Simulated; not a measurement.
What each rung costs, and what it gives

Saddle point of C$_{2}$H$_{6}$BF, singlet (C₂H₆BF ([CH3][B]([CH3])[F]) → CH₂BF ([CH2][B][F]) + CH₄; bonds formed: C2–H4; bonds broken: B1–C2, C3–H4), PBE0-D4/def2-TZVP structure:

```
atom    x (Å)    y (Å)    z (Å)
  B1  -0.5470   0.3183  -0.3671
  C2   0.9023   0.5579   0.6168
  C3  -0.8080  -1.0236  -0.7982
  H4  -0.1717  -0.2845   0.7210
  F5  -1.2417   1.4679  -0.4154
  H6   1.6389  -0.2421   0.6652
  H7   1.2690   1.3223  -0.0744
  H8   0.7672   1.0364   1.5868
  H9  -1.7171  -1.3324  -1.3066
 H10  -0.0917  -1.8204  -0.6282
```

Barriers are electronic and count from the start structure reached by relaxing down the imaginary mode.

Basis: as named in each row; cores frozen in the correlated methods. B3LYP uses VWN-RPA correlation. Extrapolation: Hartree–Fock as exp(−7.88 √X), correlation as X^−2.97.

Times are rough, for one single point on 4 threads of a shared host (Arm Neoverse V1).

The estimate by CCSD(T) at an estimated basis limit (MP2 extrapolated from triple and quadruple zeta, plus CCSD(T) − MP2 in triple zeta) is 323.0 kJ/mol.

```json
{"method": "HF", "basis": "STO-3G", "time (s)": "under 1", "barrier (kJ/mol)": "615.9", "method less estimate": "292.9"}
{"method": "PBE-D4", "basis": "STO-3G", "time (s)": "under 1", "barrier (kJ/mol)": "438.2", "method less estimate": "115.2"}
{"method": "SPW92", "basis": "def2-SVP", "time (s)": "under 1", "barrier (kJ/mol)": "273.7", "method less estimate": "-49.3"}
{"method": "B3LYP-D4", "basis": "6-31G", "time (s)": "under 1", "barrier (kJ/mol)": "341.6", "method less estimate": "18.6"}
{"method": "PBE-D4", "basis": "def2-SVP", "time (s)": "under 1", "barrier (kJ/mol)": "287.7", "method less estimate": "-35.3"}
{"method": "PBE0-D4", "basis": "def2-SVP", "time (s)": "under 1", "barrier (kJ/mol)": "314.2", "method less estimate": "-8.8"}
{"method": "SPW92", "basis": "def2-TZVPP", "time (s)": "under 1", "barrier (kJ/mol)": "272.4", "method less estimate": "-50.6"}
{"method": "PBE-D4", "basis": "def2-TZVPP", "time (s)": "1", "barrier (kJ/mol)": "286.5", "method less estimate": "-36.5"}
{"method": "BLYP-D4", "basis": "def2-TZVPP", "time (s)": "1", "barrier (kJ/mol)": "297.5", "method less estimate": "-25.5"}
{"method": "B3LYP-D4", "basis": "def2-TZVPP", "time (s)": "1", "barrier (kJ/mol)": "317.2", "method less estimate": "-5.8"}
{"method": "BHLYP-D4", "basis": "def2-TZVPP", "time (s)": "1", "barrier (kJ/mol)": "347.3", "method less estimate": "24.3"}
{"method": "PBE0-D4", "basis": "def2-TZVPP", "time (s)": "2", "barrier (kJ/mol)": "311.7", "method less estimate": "-11.4"}
{"method": "CAM-B3LYP-D4", "basis": "def2-TZVPP", "time (s)": "2", "barrier (kJ/mol)": "329.9", "method less estimate": "6.9"}
{"method": "CCSD(T)", "basis": "def2-SVP", "time (s)": "2", "barrier (kJ/mol)": "331.9", "method less estimate": "8.9"}
{"method": "r2SCAN0-D4", "basis": "def2-TZVPP", "time (s)": "2", "barrier (kJ/mol)": "322.2", "method less estimate": "-0.8"}
{"method": "r2SCAN-D4", "basis": "def2-TZVPP", "time (s)": "3", "barrier (kJ/mol)": "304.7", "method less estimate": "-18.3"}
{"method": "wB97M-V", "basis": "def2-SVP", "time (s)": "3", "barrier (kJ/mol)": "326.9", "method less estimate": "3.9"}
{"method": "B2PLYP", "basis": "def2-TZVPP", "time (s)": "3", "barrier (kJ/mol)": "322.8", "method less estimate": "-0.2"}
{"method": "PBE-QIDH", "basis": "def2-TZVPP", "time (s)": "3", "barrier (kJ/mol)": "328.3", "method less estimate": "5.3"}
{"method": "RPA on PBE", "basis": "def2-TZVPP", "time (s)": "3", "barrier (kJ/mol)": "319.6", "method less estimate": "-3.4"}
{"method": "wB97X-V", "basis": "def2-TZVPP", "time (s)": "4", "barrier (kJ/mol)": "334.0", "method less estimate": "11.0"}
{"method": "wB97M-V", "basis": "def2-TZVPP", "time (s)": "5", "barrier (kJ/mol)": "324.6", "method less estimate": "1.6"}
{"method": "B97M-V", "basis": "def2-TZVPP", "time (s)": "6", "barrier (kJ/mol)": "316.3", "method less estimate": "-6.7"}
{"method": "MP2", "basis": "def2-QZVPP", "time (s)": "13", "barrier (kJ/mol)": "319.8", "method less estimate": "-3.2"}
{"method": "CCSD(T)", "basis": "def2-TZVPP", "time (s)": "48", "barrier (kJ/mol)": "324.4", "method less estimate": "1.4"}
```

All methods are single points on the PBE0-D4 structures.

No T1 diagnostic of these runs exceeds 0.013.

Labels in which every atom is bracketed show which atoms are joined, not bond orders.
